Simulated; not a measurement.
`BN=CO` + `Cl[SiH]1N[SiH2]1` → `BN1[SiH2][SiH]1Cl` + `N=CO` at 298.15 K and 1 bar (ligand exchange at a B–N bond).

Computed with an electronic-structure code on PBE0-D4/def2-TZVP structures; ΔE is electronic, products minus reactants. CCSD(T)/CBS is the MP2 limit (def2-TZVPP, def2-QZVPP) plus CCSD(T) − MP2 in def2-TZVPP, frozen cores. This one scheme is used for every species. Each species was taken in one conformer, which may not be the lowest.

```json
{"species": "`BN=CO`", "CCSD(T)/CBS energy (Eh)": "-195.12883", "H − E (kJ/mol)": "166.1", "S (J/(mol·K))": "287.1"}
{"species": "`Cl[SiH]1N[SiH2]1`", "CCSD(T)/CBS energy (Eh)": "-1095.09347", "H − E (kJ/mol)": "131.5", "S (J/(mol·K))": "319.7"}
{"species": "`BN1[SiH2][SiH]1Cl`", "CCSD(T)/CBS energy (Eh)": "-1120.50903", "H − E (kJ/mol)": "165.8", "S (J/(mol·K))": "353.1"}
{"species": "`N=CO`", "CCSD(T)/CBS energy (Eh)": "-169.71775", "H − E (kJ/mol)": "133.0", "S (J/(mol·K))": "250.2"}
```

H − E and S are ideal-gas, rigid-rotor, harmonic terms from PBE0-D4/def2-TZVP, for one conformer and one mirror image of each species. 1 Eh = 2625.50 kJ/mol, R = 8.31446 J/(mol·K).

Question: By hand: ΔE, ΔH, ΔS and ΔG.

Answer: ΔE = (-1120.50903) + (-169.71775) − (-195.12883) − (-1095.09347) = -0.00448 Eh = -11.8 kJ/mol. Δ(H − E) = 165.8 + 133.0 − 166.1 − 131.5 = 1.2, so ΔH = -10.6 kJ/mol. ΔS = 353.1 + 250.2 − 287.1 − 319.7 = -3.5 J/(mol·K). ΔG = -10.6 − 298.15 × (-3.5)/1000 = -9.6 kJ/mol.

Question: By hand: the equilibrium constant, and the temperature at which ΔG would vanish if ΔH and ΔS stayed fixed.

Answer: log₁₀ K = −ΔG/(RT ln 10) = 1.7. ΔG = 0 at ΔH/ΔS = 3029 K, far beyond where these terms or the molecules hold.

The number of gas molecules stays the same, so ΔS is small and ΔH decides. A doubt of 5 kJ/mol in ΔE shifts log₁₀ K by 0.9 here. Other conformers and mirror images would add mixing entropy, several J/(mol·K) or more a flexible species. These are equilibria of isolated gas molecules and say nothing of rates. Largest T1 diagnostic: 0.015 (customary marks: 0.02 for closed shells, 0.045 for open ones).

Wall times of runs on species here (6 to 10 atoms): PBE0-D4/def2-TZVPP single point (4 runs), 0.85 to 3.6 s each on 2 to 4 threads; MP2/def2-QZVPP single point (3 runs), 21 to 23 s each on 2 to 4 threads; PBE0-D4/def2-TZVP relaxation (4 runs), 8 to 36 s each on 2 to 4 threads; CCSD(T)/def2-TZVPP single point (4 runs), 8 s to 1.9 min each on 2 to 4 threads; PBE0-D4/def2-TZVP vibrational analysis (4 runs), 23 s to 2.4 min each on 2 to 4 threads; CCSD(T)/def2-QZVPP single point, 9.2 min on 2 threads. They ran on various Arm Neoverse processors. The hosts were shared, and the program was a development build.
